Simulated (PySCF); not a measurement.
Compound: Ga(SeMe2)Et3, C8H21GaSe.
Bonds: Ga1–Se2, Ga1–C11, Ga1–C18, Ga1–C25, Se2–C3, Se2–C4, C11–C12, C18–C19, C25–C26. Hydrogens: H5, H6, H7 on C3; H8, H9, H10 on C4; H13, H14 on C11; H15, H16, H17 on C12; H20, H21 on C18; H22, H23, H24 on C19; H27, H28 on C25; H29, H30, H31 on C26.

Computed by this run: PBE0-D3(BJ)/def2-SVP geometry optimisation, gas phase in PySCF; density fitting, grid level 1; the optimiser is geomeTRIC in internal coordinates, started from a GFN2-xTB structure with every atom displaced at random (about 0.03 Å).

Step 1: E = -126321.4960 eV
```
atom  x, y, z in Å  |  force x, y, z in eV/Å
Ga1    -0.0609    0.0433   -0.7138   -0.261   0.231   0.217
Se2    -0.1810    0.0323    2.0361    0.308  -0.214  -0.204
C3      1.3967    1.1154    2.3304    0.307   0.118   0.196
C4      0.6990   -1.7047    2.1803   -0.478   0.243   0.202
H5      2.1662    0.8818    1.5848   -0.040  -0.031  -0.082
H6      1.8012    0.9337    3.3369   -0.101  -0.028   0.000
H7      1.1350    2.1803    2.2491   -0.146  -0.093  -0.056
H8      1.3830   -1.8489    1.3369    0.156  -0.037   0.114
H9      1.1647   -1.7792    3.1692    0.288   0.000  -0.068
H10    -0.1070   -2.4448    2.1459   -0.072  -0.116  -0.152
C11     1.9066    0.0480   -1.0503   -0.056  -0.097  -0.441
C12     2.1474   -0.2277   -2.5473   -0.083   0.032   0.275
H13     2.4230   -0.7240   -0.4582    0.071  -0.004   0.096
H14     2.3455    1.0246   -0.7864    0.030  -0.021   0.076
H15     3.2202   -0.2641   -2.7979    0.024  -0.017  -0.069
H16     1.6975   -1.1846   -2.8634    0.075  -0.008   0.021
H17     1.6908    0.5506   -3.1800    0.024   0.044  -0.017
C18    -1.0780    1.7701   -0.9589    0.032  -0.229   0.057
C19    -1.7893    2.2870    0.2978    0.109   0.251  -0.539
H20    -1.8215    1.5984   -1.7586   -0.017   0.000   0.041
H21    -0.3838    2.5242   -1.3675   -0.024   0.084   0.100
H22    -2.3608    3.2098    0.0931   -0.035  -0.003   0.051
H23    -2.5002    1.5476    0.6907   -0.024  -0.047   0.116
H24    -1.0757    2.5441    1.0981   -0.032  -0.044   0.063
C25    -1.1126   -1.6420   -0.9532   -0.511   0.325   0.361
C26    -2.4889   -1.5583   -0.2581    0.579  -0.247  -0.359
H27    -0.5756   -2.5287   -0.5838    0.147  -0.067  -0.150
H28    -1.2832   -1.7703   -2.0355    0.142  -0.156  -0.044
H29    -3.0385   -2.5063   -0.3690   -0.190   0.024   0.044
H30    -2.3848   -1.3652    0.8215   -0.117   0.053   0.054
H31    -3.0965   -0.7535   -0.6955   -0.103   0.053   0.096
```

Step 2: E = -126321.5743 eV
```
atom  x, y, z in Å  |  force x, y, z in eV/Å
Ga1    -0.0875    0.0557   -0.6812   -0.145   0.144   0.201
Se2    -0.1259   -0.0109    2.0552    0.148  -0.072  -0.165
C3      1.4502    1.0761    2.3553    0.027   0.104   0.061
C4      0.7465   -1.7425    2.1821   -0.131   0.065   0.055
H5      2.2081    0.8606    1.5935    0.007  -0.014  -0.036
H6      1.8492    0.8858    3.3601   -0.026  -0.001   0.024
H7      1.1447    2.1296    2.2785   -0.012  -0.060  -0.010
H8      1.4475   -1.8738    1.3477    0.031  -0.005   0.056
H9      1.2460   -1.8285    3.1552    0.071   0.006  -0.016
H10    -0.0469   -2.4965    2.1236   -0.034  -0.052  -0.059
C11     1.8845    0.0548   -1.0323   -0.014  -0.182  -0.108
C12     2.1339   -0.2148   -2.5205    0.062  -0.054   0.080
H13     2.4062   -0.7149   -0.4296   -0.048   0.098  -0.039
H14     2.3220    1.0290   -0.7562    0.014   0.005   0.037
H15     3.2096   -0.2453   -2.7722   -0.040  -0.004  -0.021
H16     1.6981   -1.1779   -2.8415    0.048   0.047   0.022
H17     1.6803    0.5630   -3.1551   -0.015   0.033  -0.029
C18    -1.0893    1.7765   -0.9724    0.027   0.003   0.043
C19    -1.8288    2.3720    0.2255   -0.056   0.026  -0.075
H20    -1.8180    1.5812   -1.7776   -0.020  -0.015  -0.062
H21    -0.3860    2.5212   -1.3849   -0.003   0.000   0.006
H22    -2.3904    3.2906   -0.0337    0.038  -0.093   0.008
H23    -2.5587    1.6608    0.6525    0.075   0.064   0.003
H24    -1.1391    2.6601    1.0384   -0.007  -0.048   0.023
C25    -1.1322   -1.6342   -0.9273   -0.172   0.100   0.078
C26    -2.5087   -1.5897   -0.2593    0.110   0.002  -0.059
H27    -0.5662   -2.5151   -0.5799    0.058  -0.002  -0.048
H28    -1.2693   -1.7674   -2.0165    0.075  -0.062   0.017
H29    -3.0713   -2.5298   -0.3821   -0.060  -0.025  -0.025
H30    -2.4409   -1.4066    0.8288   -0.020   0.018  -0.038
H31    -3.1290   -0.7800   -0.6805    0.011  -0.025   0.076
```

Step 3: E = -126321.5902 eV
```
atom  x, y, z in Å  |  force x, y, z in eV/Å
Ga1    -0.1021    0.0699   -0.6691   -0.010  -0.028   0.139
Se2    -0.1042   -0.0132    2.0405    0.060  -0.005  -0.082
C3      1.4662    1.0808    2.3581   -0.042  -0.002   0.006
C4      0.7519   -1.7467    2.1772    0.026  -0.024   0.014
H5      2.2304    0.8691    1.6003    0.008  -0.003   0.011
H6      1.8486    0.8934    3.3698    0.003   0.010   0.005
H7      1.1439    2.1272    2.2733    0.015  -0.002   0.000
H8      1.4738   -1.8776    1.3607   -0.006   0.004   0.001
H9      1.2501   -1.8365    3.1515   -0.030  -0.007   0.010
H10    -0.0387   -2.5045    2.0948    0.009   0.021  -0.007
C11     1.8703    0.0499   -1.0314   -0.008  -0.094  -0.017
C12     2.1324   -0.2179   -2.5144    0.055  -0.005  -0.010
H13     2.3856   -0.7178   -0.4225   -0.041   0.047  -0.034
H14     2.3121    1.0204   -0.7463    0.007   0.006   0.008
H15     3.2084   -0.2493   -2.7630   -0.014   0.008   0.006
H16     1.7032   -1.1811   -2.8386    0.003   0.012   0.005
H17     1.6842    0.5610   -3.1540   -0.010  -0.009   0.000
C18    -1.0918    1.7789   -0.9735   -0.028   0.111  -0.057
C19    -1.8296    2.3835    0.2167   -0.071  -0.019   0.061
H20    -1.8170    1.5779   -1.7832    0.013   0.008  -0.005
H21    -0.3857    2.5208   -1.3866   -0.007  -0.007  -0.008
H22    -2.3897    3.2995   -0.0461    0.019  -0.031   0.005
H23    -2.5586    1.6784    0.6548    0.044   0.039  -0.031
H24    -1.1404    2.6674    1.0324   -0.003  -0.006  -0.013
C25    -1.1419   -1.6215   -0.9178    0.018   0.002  -0.037
C26    -2.5181   -1.6034   -0.2618   -0.074  -0.003   0.033
H27    -0.5556   -2.4952   -0.5827    0.003   0.010   0.018
H28    -1.2565   -1.7574   -2.0095    0.008  -0.016   0.008
H29    -3.0819   -2.5430   -0.4010    0.011   0.006  -0.022
H30    -2.4635   -1.4326    0.8291    0.015  -0.013  -0.022
H31    -3.1471   -0.7912   -0.6643    0.027  -0.009   0.016
```

**Question.** Estimate the geometry and energy of step 4. (The exact step hangs on the optimiser's Hessian estimate; all steps are aligned on step 3, rigid shifts and turns removed.)

**Answer.** E = -126321.5952 eV, largest force 0.084 eV/Å
```
atom  x, y, z in Å  |  force x, y, z in eV/Å
Ga1    -0.1083    0.0779   -0.6629   -0.046   0.034   0.044
Se2    -0.0899   -0.0126    2.0283    0.027   0.021  -0.023
C3      1.4771    1.0811    2.3645   -0.047  -0.027  -0.006
C4      0.7559   -1.7488    2.1772    0.073  -0.018  -0.006
H5      2.2515    0.8668    1.6179    0.009  -0.003   0.012
H6      1.8440    0.8973    3.3826    0.006   0.007   0.000
H7      1.1552    2.1264    2.2715    0.012   0.015  -0.002
H8      1.4946   -1.8809    1.3759   -0.011   0.009  -0.010
H9      1.2366   -1.8440    3.1599   -0.048  -0.004   0.014
H10    -0.0353   -2.5025    2.0743   -0.007   0.006   0.004
C11     1.8625    0.0428   -1.0365   -0.009  -0.002  -0.011
C12     2.1327   -0.2246   -2.5173    0.026   0.011  -0.024
H13     2.3716   -0.7246   -0.4254   -0.016  -0.006  -0.004
H14     2.3090    1.0107   -0.7477    0.004  -0.001  -0.002
H15     3.2092   -0.2554   -2.7616    0.003   0.009   0.012
H16     1.7060   -1.1876   -2.8433   -0.010  -0.008  -0.002
H17     1.6866    0.5535   -3.1599   -0.007  -0.012   0.006
C18    -1.0982    1.7965   -0.9762    0.023  -0.002  -0.037
C19    -1.8378    2.3997    0.2133   -0.016  -0.041   0.064
H20    -1.8204    1.5955   -1.7887    0.013  -0.001   0.007
H21    -0.3907    2.5372   -1.3888    0.004  -0.008   0.003
H22    -2.3971    3.3147   -0.0481   -0.001   0.013  -0.004
H23    -2.5655    1.6950    0.6501    0.004   0.003  -0.021
H24    -1.1495    2.6793    1.0309    0.003   0.011  -0.012
C25    -1.1435   -1.6175   -0.9133    0.057  -0.013  -0.054
C26    -2.5206   -1.6193   -0.2611   -0.077  -0.001   0.034
H27    -0.5467   -2.4859   -0.5819   -0.005   0.013   0.035
H28    -1.2489   -1.7541   -2.0058   -0.016   0.001   0.002
H29    -3.0791   -2.5597   -0.4164    0.019   0.009  -0.013
H30    -2.4684   -1.4631    0.8317    0.017  -0.022  -0.002
H31    -3.1541   -0.8048   -0.6499    0.015   0.007  -0.007
```

The energy changes by -0.0051 eV. The first-order estimate −F·Δx gives -0.0077 eV and the mean of the old and new forces, exact on a quadratic surface, -0.0050 eV. The step makes an angle of 75° with the force vector and moves no atom by more than 0.031 Å.

What follows is the cost of the whole optimisation. On 2 threads of an AMD EPYC 9R45, on a shared host, this took 4.9 min wall, 12 min CPU and 2.2 GiB of memory at its peak.
